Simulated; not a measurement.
Spin states of SiH(SiH3), started from a rough parent molecule geometry. Each multiplicity (1, 3, 5) was relaxed separately, from its own r2SCANh/def2-TZVP geometry; that of the singlet:

```xyz
6

Si     0.0786     1.3259     1.2843
H     -0.3633     2.2512     0.1682
Si     0.0773    -0.5867    -0.1140
H      1.0204    -0.3715    -1.2463
H     -1.2863    -0.7852    -0.6789
H      0.4734    -1.8337     0.5869
```

Charge 0. Energies are electronic, without zero-point terms. Only these multiplicities were tried. The multiplicity alone is fixed; the spatial state is the one that the search reached.

Question: What spin state does frozen-core CCSD(T)/def2-TZVP (restricted for the singlet, unrestricted otherwise) prefer here?

Answer: Singlet < triplet < quintet. The singlet lies lowest; the triplet follows 12.7 kcal/mol above it.

| state | ΔE (kcal/mol) | <S²> of the reference | point group | bonding | Hessian |
|---|---|---|---|---|---|
| singlet | 0.0 | 0.00 | Cs | same bonds | minimum |
| triplet | 12.7 | 2.01 | Cs | same bonds | minimum |
| quintet | 97.6 | 6.01 | C1 | complex of H3Si + HSi (closest contact Si···H 2.4 Å), [SiH3].[SiH] | minimum of the loosely bound pieces |

- singlet: Distances (Å): Si1–H2 1.521, Si1–Si3 2.398, Si3–H4 1.489, Si3–H5 1.489, Si3–H6 1.485; angles (°): H2–Si1–Si3 89.4, Si1–Si3–H4 109.4, Si1–Si3–H5 109.4, Si1–Si3–H6 113.8, H4–Si3–H5 108.2, H4–Si3–H6 108.0, H5–Si3–H6 108.0.
- triplet: Bond lengths (Å): Si1–H2 1.489, Si1–Si3 2.331, Si3–H4 1.484, Si3–H5 1.484, Si3–H6 1.481; angles (°): H2–Si1–Si3 121.9, Si1–Si3–H4 111.2, Si1–Si3–H5 111.2, Si1–Si3–H6 107.0, H4–Si3–H5 108.7, H4–Si3–H6 109.3, H5–Si3–H6 109.3.
- quintet: Bonds (Å): Si1–H2 1.504, Si3–H4 1.482, Si3–H5 1.480, Si3–H6 1.498; angles (°): H4–Si3–H5 112.3, H4–Si3–H6 109.3, H5–Si3–H6 110.2; closest contact between the pieces: Si1···H6 2.38.

singlet: The log notes that the restricted HF determinant, a minimum among restricted ones, is lowered by spin polarisation, as is common in HF with low-lying triplets, stretched bonds or diradicals.
quintet: Which piece holds the spin is not read from the run.
quintet: Distances between the pieces and their soft modes are only loosely converged.
